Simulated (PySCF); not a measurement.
Match the calculated data to a structure.

All candidates are C7H16N (charge +1).

| technique | computed result |
| --- | --- |
| 1H NMR | chemical shifts (computed TMS as zero) by class: 4.56 (2 H), 3.33 (3 H), 3.27 (2 H), 2.36 (2 H), 2.15 (2 H), 1.96 (2 H), 1.72 (1 H), 1.19 (2 H) ppm [GIAO PBE0/pcSseg-1] |
| 13C NMR | chemical shifts (computed TMS as zero) by class: 62.3 (1 C), 43.7 (1 C), 37.3 (1 C), 34.1 (2 C), 26.0 (2 C) ppm [GIAO PBE0/pcSseg-1] |
| NMR, other nuclei | isotropic shieldings of nuclei other than C and H, by class: 197 (1 N) ppm [GIAO PBE0/pcSseg-1] |
| Rotational structure | rotational constants A, B, C: 5.230, 0.973, 0.871 GHz [GFN2-xTB] |

Electronic properties: PySCF, gas phase, density fitting. Levels stand in brackets. One conformer (not necessarily the lowest) at the GFN2-xTB geometry, without solvent, vibrations or thermal averaging. NMR values are class means; diastereotopic atoms form classes of their own.

Problem. Which candidate is it?
A. `C=C(C)C[N+](C)(C)C`
B. `C[NH2+]CC1CCCC1`
C. `C[N+]1(C)CCCCC1`

Solution. B. It is `C[NH2+]CC1CCCC1`. Numbering: `[CH3:1][NH2+:2][CH2:3][CH:4]1[CH2:5][CH2:6][CH2:7][CH2:8]1`. 7 carbons fall into 5 classes; from least to most shielded: chain sp3 carbon bound to nitrogen [C3] (62.3 ppm), sp3 CH carbon [C4] (43.7 ppm), N-methyl carbon [C1] (37.3 ppm), ring CH2 carbon [C5/C8] (34.1 ppm, 2 C, up to 2.7 ppm apart in this geometry), ring CH2 carbon [C6/C7] (26.0 ppm, 2 C). Hydrogen classes from least to most shielded: 2 H on an ammonium nitrogen, N2 (4.56 ppm), 3 H on an N-methyl carbon, C1 (3.33 ppm), 2 H on an sp3 carbon bound to nitrogen, C3 (3.27 ppm, a mean of values up to 0.8 ppm apart in this geometry), 2 H on 2 ring CH2 carbons, C6/C7 (2.36 ppm), 2 H on 2 ring CH2 carbons, C6/C7 (2.15 ppm), 2 H on 2 ring CH2 carbons, C5/C8 (1.96 ppm), 1 H on an sp3 CH carbon, C4 (1.72 ppm), 2 H on 2 ring CH2 carbons, C5/C8 (1.19 ppm). The other shieldings belong to: 197 ppm, ammonium nitrogen [N2]. The optimised geometry has point group C1 and is an asymmetric top.

The others, at the same levels:
- `C[N+]1(C)CCCCC1` fails: it has 4 carbon classes against 5; its computed 13C shifts are 64.8 (2 C), 52.5 (2 C), 24.5 (1 C), 24.2 (2 C) ppm, 1H shifts are 3.16 (4 H), 3.06 (6 H), 2.10 (4 H), 1.89 (2 H) ppm and rotational constant A is 3.148 GHz (against 5.230 GHz).
- `C=C(C)C[N+](C)(C)C` fails: its computed 13C shifts are 140.9 (1 C), 140.1 (1 C), 71.8 (1 C), 52.9 (3 C), 28.2 (1 C) ppm, 1H shifts are 6.54 (1 H), 5.85 (1 H), 3.58 (2 H), 3.07 (9 H), 2.29 (3 H) ppm and rotational constant A is 3.169 GHz (against 5.230 GHz).

Each candidate is one conformer, not necessarily the lowest. Dipoles, sizes and rotational constants follow the conformer. The torsions of the flexible species, by atom-mapped SMILES:
- `[CH2:1]=[C:2]([CH3:3])[CH2:4][N+:5]([CH3:6])([CH3:7])[CH3:8]`: C1–C2–C4–N5 85°, C2–C4–N5–C6 -65°

The conformers of `C[NH2+]CC1CCCC1` and `C[N+]1(C)CCCCC1` aren't listed.

Time and hardware: 3 timed runs behind this (PBE0/pcSseg-1 NMR shielding; inputs of 24 atoms) took 39 to 55 s of wall time each, on one thread of Arm Neoverse V2 (where recorded). Some hosts were shared, so the times are rough.
